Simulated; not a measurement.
Reactions of CH7BSi (`B[SiH2]C`).

Calculated with an electronic-structure code (gas phase, PBE0-D4/def2-TZVP geometries, no zero-point term in ΔE). CBS: MP2 limit from def2 TZ/QZ plus the TZ coupled-cluster correction, frozen cores. This one scheme is used for every species. DFT in def2-TZVPP. B3LYP here is the variant with VWN-RPA as its local correlation; programs differ in this. For Br, Ge outer-core shells are correlated without core-valence functions, which leaves a few kJ/mol of doubt a bond. Scalar relativity is left out up to krypton. One conformer a species, not always the lowest. Close contacts that the SMILES don't draw, and that count in the energies: O···B 1.66 Å in `BC(O)O`; B···O 1.72 Å in `BOC(B)O`.

```json
{"reaction": "`B[SiH2]C` + `[CH3][GeH]([NH2])[F]` → `B[NH][GeH]([CH3])[F]` + `C[SiH3]`", "B3LYP-D4 (kJ/mol)": "-170", "PBE0-D4 (kJ/mol)": "-162"}
{"reaction": "`B[SiH2]C` + `CBS` → `CBS[SiH2]C` + BH₃", "B3LYP-D4 (kJ/mol)": "-75", "PBE0-D4 (kJ/mol)": "-72"}
{"reaction": "`B[SiH2]C` + `[NH2][AlH2]` → `C[SiH2][NH][AlH2]` + BH₃", "B3LYP-D4 (kJ/mol)": "-76", "PBE0-D4 (kJ/mol)": "-66"}
{"reaction": "`B[SiH2]C` + `C=C=CC` → `BC(C)=C=C` + `C[SiH3]`", "B3LYP-D4 (kJ/mol)": "-66", "PBE0-D4 (kJ/mol)": "-61"}
{"reaction": "`B[SiH2]C` + `C=CNC` → `BN(C)C=C` + `C[SiH3]`", "B3LYP-D4 (kJ/mol)": "-186", "PBE0-D4 (kJ/mol)": "-179"}
{"reaction": "`B[SiH2]C` + `BC(O)O` → `BOC(B)O` + `C[SiH3]`", "B3LYP-D4 (kJ/mol)": "-153", "PBE0-D4 (kJ/mol)": "-139"}
{"reaction": "`B[SiH2]C` + `CNC` → `C[SiH2]N(C)C` + BH₃", "B3LYP-D4 (kJ/mol)": "-69", "PBE0-D4 (kJ/mol)": "-57"}
{"reaction": "`B[SiH2]C` + `BBr` → `C[SiH2]BBr` + BH₃", "B3LYP-D4 (kJ/mol)": "-5", "PBE0-D4 (kJ/mol)": "-4"}
{"reaction": "`B[SiH2]C` + `C[SiH2]N` → `BN[SiH2]C` + `C[SiH3]`", "B3LYP-D4 (kJ/mol)": "-173", "PBE0-D4 (kJ/mol)": "-166"}
{"reaction": "`B[SiH2]C` + `O[SiH2]F` → `B[SiH2]O[SiH2]F` + CH₄", "B3LYP-D4 (kJ/mol)": "-117", "PBE0-D4 (kJ/mol)": "-103"}
```

Q: Give the CCSD(T)/CBS values in the same order. (An estimate is asked.)

A: Computed: -166, -79, -78, -62, -189, -147, -69, -6, -169, -111 kJ/mol.

Largest T1 diagnostic: 0.014, for `BOC(B)O`.

Wall times of runs on species here (4 to 16 atoms): PBE0-D4/def2-TZVPP single point (24 runs), 0.25 to 5 s each on 2 to 4 threads, plus one NVIDIA H100 GPU for one of the runs; PBE0-D4/def2-TZVP vibrational analysis (20 runs), 1.7 s to 4.8 min each on 2 to 4 threads, plus one NVIDIA H100 GPU for one of the runs. They ran on various AMD EPYC, Arm Neoverse and Intel Xeon processors (where recorded). Some hosts and some GPUs were shared, so the times are rough. The program was a development build.
